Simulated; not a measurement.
Consider the ligand exchange at the Al–C bond: `[CH3][AlH][CH2]CCl` + `[SiH3][TeH]` → `[CH3][AlH][Te][SiH3]` + `CCCl`.

Gas-phase electronic energies from the program, PBE0-D4/def2-TZVP geometries. CBS: MP2 limit from def2 TZ/QZ plus the TZ coupled-cluster correction, frozen cores. DFT in def2-TZVPP. B3LYP here is the variant with VWN-RPA as its local correlation; programs differ in this. def2 core potentials past Kr. For Te outer-core shells are correlated without core-valence functions, which leaves a few kJ/mol of doubt a bond. Each species was taken in one conformer, which may not be the lowest.

`[CH3][AlH][CH2]CCl`:

Z-matrix (Å, degrees):
```
C
Al 1 1.951
H 1 1.094 2 111.9
H 1 1.097 2 109.8 3 117.8
H 1 1.093 2 113.3 3 -122.8
C 2 1.972 1 121.9 3 145.1
H 2 1.591 1 120.9 3 -36.4
C 6 1.502 2 115.5 1 -2.3
H 6 1.097 2 107.8 1 -126.2
H 6 1.098 2 107.4 1 121.2
Cl 8 1.806 6 113.1 2 179.4
H 8 1.090 6 112.5 2 -61.9
H 8 1.090 6 112.5 2 60.6
```

`[SiH3][TeH]`:

```xyz
6

Si    0.607   -0.001   -0.229
Te   -1.847    0.440   -0.259
H     0.897   -1.452   -0.120
H     1.104    0.516   -1.528
H     1.272    0.717    0.887
H    -2.034   -0.219    1.251
```

`[CH3][AlH][Te][SiH3]`:

Z-matrix (Å, degrees):
```
C
Al 1 1.948
H 1 1.095 2 109.8
H 1 1.095 2 109.9 3 117.0
H 1 1.091 2 114.3 3 -121.3
Te 2 2.532 1 122.7 3 117.6
H 2 1.585 1 122.5 3 -62.3
Si 6 2.494 2 93.5 1 0.2
H 8 1.484 6 107.1 2 179.7
H 8 1.485 6 111.2 2 60.4
H 8 1.485 6 111.2 2 -61.0
```

`CCCl`:

Cartesian coordinates in Å:
```
C 0.422 0.100 -0.670
C -0.289 0.028 0.657
Cl -1.547 -1.242 0.657
H 1.183 0.885 -0.636
H -0.277 0.332 -1.475
H 0.913 -0.846 -0.902
H -0.797 0.961 0.898
H 0.393 -0.218 1.471
```

```json
{"level": "r2SCAN-D4", "ΔE (kcal/mol)": "-33.7", "difference from CCSD(T)/CBS": "0.8"}
{"level": "PBE0-D4", "ΔE (kcal/mol)": "-34.4", "difference from CCSD(T)/CBS": "0.1"}
{"level": "B3LYP-D4", "ΔE (kcal/mol)": "-32.7", "difference from CCSD(T)/CBS": "1.8"}
{"level": "ωB97X-V", "ΔE (kcal/mol)": "-32.8", "difference from CCSD(T)/CBS": "1.7"}
{"level": "PBE", "ΔE (kcal/mol)": "-32.5", "difference from CCSD(T)/CBS": "2.0"}
{"level": "r2SCAN", "ΔE (kcal/mol)": "-33.6", "difference from CCSD(T)/CBS": "0.9"}
{"level": "PBE0", "ΔE (kcal/mol)": "-33.9", "difference from CCSD(T)/CBS": "0.6"}
{"level": "B3LYP", "ΔE (kcal/mol)": "-31.8", "difference from CCSD(T)/CBS": "2.7"}
{"level": "SCS-MP2/def2-TZVPP", "ΔE (kcal/mol)": "-34.7", "difference from CCSD(T)/CBS": "-0.2"}
{"level": "MP2/def2-QZVPP", "ΔE (kcal/mol)": "-36.1", "difference from CCSD(T)/CBS": "-1.6"}
{"level": "CCSD(T)/CBS", "ΔE (kcal/mol)": "-34.5", "difference from CCSD(T)/CBS": "0"}
```

Largest T1 diagnostic among the species: 0.011.

From PBE to PBE0 (25 % exact exchange), in def2-TZVPP and without D4, ΔE moves by −1.3 kcal/mol. The D4 term adds −1.0 kcal/mol with B3LYP and −0.5 kcal/mol with PBE0; it sums over pairs of atoms, weighted by their polarisabilities, and B3LYP, whose exchange is more repulsive, gets the larger term.

CCSD(T)/CBS has its own doubt, a few kJ/mol and more with outer-core shells, so smaller differences from it don't rank the levels.

Wall-clock times of runs on species here (6 to 13 atoms): PBE0-D4/def2-TZVPP single point (4 runs), 1.9 to 5.5 s each on 2 to 4 threads; B3LYP-D4/def2-TZVPP single point (4 runs), 2.8 to 8 s each on 2 to 4 threads; wB97X-V/def2-TZVPP single point (4 runs), 6 to 12 s each on 2 to 4 threads; PBE0-D4/def2-TZVP relaxation (4 runs), 12 to 44 s each on 2 to 4 threads; PBE0-D4/def2-TZVP vibrational analysis (2 runs), 53 to 66 s each on 2 threads; CCSD(T)/def2-TZVPP single point (4 runs), 26 s to 4.3 min each on 2 to 4 threads. The processor was Arm Neoverse V1 (where recorded). Some hosts were shared, so the times are rough. The program was a development build.
